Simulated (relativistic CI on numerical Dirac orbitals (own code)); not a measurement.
## Sensitivity of the levels of Og LXXXI to α and to the nuclear radius

Calculated at this level of theory: Dirac-Coulomb-Breit CI, orbitals from a KLI potential per configuration, derivatives by finite differences, unscaled Slater integrals, QED left out (own radial code, finite nucleus).

Configurations in the expansion (outside the closed core [Ar] 3d10): 4s2 4p6 4d2, 4s2 4p6 4d 4f, 4s2 4p6 4f2, 4s2 4p5 4d3, 4s2 4p4 4d4, 4s 4p6 4d2 4f, 4s2 4p6 4f 5s, 4s2 4p6 4d 5s. Levels of other configurations are missing.

With x = (α/α₀)² − 1 an excitation energy changes as ω = ω₀ + qx; K = 2q/ω₀ is the relative enhancement. Terms are leading LS components, so labels can repeat. The field-shift factor is F = δν/δ⟨r²⟩ for the transition from the lowest level.

Lowest level 4s2 4p6 4d2 3F_2.

| Level | ω₀ (cm⁻¹) | q (cm⁻¹) | K | F (GHz/fm²) |
| --- | --- | --- | --- | --- |
| 4s2 4p6 4d2 3P_0 | 141068 | 16390 | 0.232 | 7.93 |
| 4s2 4p6 4d2 3F_3 | 1669684 | 1.785e+06 | 2.14 | 800 |
| 4s2 4p6 4d2 3P_2 | 1729954 | 1.788e+06 | 2.07 | 803 |
| 4s2 4p6 4d2 3P_1 | 1757110 | 1.794e+06 | 2.04 | 805 |
| 4s2 4p6 4d2 1G_4 | 1759495 | 1.784e+06 | 2.03 | 811 |
| 4s2 4p5 4d3 3D°_2 | 2751502 | 291200 | 0.212 | 933 |
| 4s2 4p5 4d3 3P°_1 | 2805815 | 306200 | 0.218 | 955 |
| 4s2 4p5 4d3 3P°_0 | 2807259 | 292100 | 0.208 | 957 |
| 4s2 4p5 4d3 3F°_3 | 2824483 | 288800 | 0.205 | 930 |
| 4s2 4p6 4d2 3F_4 | 3388238 | 3.572e+06 | 2.11 | 1600 |
| 4s2 4p6 4d2 1D_2 | 3437277 | 3.578e+06 | 2.08 | 1610 |
| 4s2 4p6 4d2 1S_0 | 3566208 | 3.583e+06 | 2.01 | 1630 |
| 4s2 4p5 4d3 5F°_3 | 4342613 | 2.065e+06 | 0.951 | 1730 |

At this charge energies of transitions that change n are usually good to better than 1 %, and those within a shell (Δn = 0) to a few per cent.
